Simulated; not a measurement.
The numbers below are computed, except where a source is named.
Mg3+, 9 electrons, occupied as [He] 2s2 2p5. Level of theory: non-relativistic Kohn-Sham, r2SCAN, spin-unpolarised, spherical densities, point nucleus; meta-GGA in the generalised Kohn-Sham scheme (a radial shooting solver on a logarithmic mesh with Libxc functionals).

Radial electron density D(r) = 4 pi r^2 rho(r):

```
   r/bohr * D(r) (the largest magnitude, 13.3, reaches the edge; | marks zero)
  0.01031 |    *
  0.01143 |     *
  0.01259 |      *
  0.01397 |       *
   0.0155 |        *
  0.01706 |          *
  0.01893 |            *
  0.02083 |              *
  0.02312 |                *
  0.02565 |                   *
  0.02824 |                      *
  0.03133 |                         *
  0.03449 |                             *
  0.03827 |                                *
  0.04246 |                                    *
  0.04674 |                                        *
  0.05186 |                                           *
  0.05709 |                                               *
  0.06335 |                                                  *
  0.06973 |                                                    *
  0.07737 |                                                     *
  0.08585 |                                                      *
   0.0945 |                                                      *
   0.1049 |                                                    *
   0.1154 |                                                  *
   0.1281 |                                               *
   0.1421 |                                           *
   0.1564 |                                       *
   0.1736 |                                   *
   0.1911 |                                *
    0.212 |                              *
   0.2334 |                            *
    0.259 |                             *
   0.2873 |                              *
   0.3163 |                                *
   0.3509 |                                   *
   0.3863 |                                      *
   0.4286 |                                        *
   0.4756 |                                          *
   0.5236 |                                         *
   0.5809 |                                       *
   0.6395 |                                    *
   0.7096 |                                *
   0.7873 |                          *
   0.8667 |                     *
   0.9616 |               *
    1.059 |           *
    1.175 |       *
    1.293 |    *
    1.435 |  *
    1.592 |*
    1.752 |*
    1.944 *
     2.14 *
    2.375 *
```

D(r) has 2 maxima, at r = 0.0872, 0.491 bohr, and minima at 0.243 bohr, inside which lie 2.21 electrons.

The run behind this took 0.05 s on one thread of Arm Neoverse N1. The host was shared, so the time is rough.
